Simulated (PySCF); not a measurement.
Someone meant to run M06L/def2-SV(P) (PySCF) on bismuth atom (Bi), quartet (core potentials on Bi).

PySCF was given this input:
```python
from pyscf import gto, scf, dft

mol = gto.M(
    atom='''
Bi    0.00000000    0.00000000    0.00000000
''',
    basis='def2-sv(p)',
    ecp={'Bi': 'def2-sv(p)'},
    spin=3,
    verbose=5,
    charge=1,
)

mf = dft.UKS(mol)
mf.xc = 'm06l'
mf.kernel()
```

It wrote (shortened):

```
Traceback (most recent call last):
  File "input.py", line 3, in <module>
  File "site-packages/pyscf/gto/mole.py", line 119, in M
  File "site-packages/pyscf/gto/mole.py", line 2604, in build
  File "site-packages/pyscf/gto/mole.py", line 2392, in nelec
RuntimeError: Electron number 22 and spin 3 are not consistent
Note mol.spin = 2S = Nalpha - Nbeta, not 2S+1
```

Problem. Why isn't this the intended calculation, and what should change?

Solution. The charge was typed as 1. The program stops before any SCF cycle: `RuntimeError: Electron number 22 and spin 3 are not consistent`. Mend: charge=0.
```diff
     spin=3,
-    charge=1,
 )
```
The mended run converges to -214.71433 Eh.
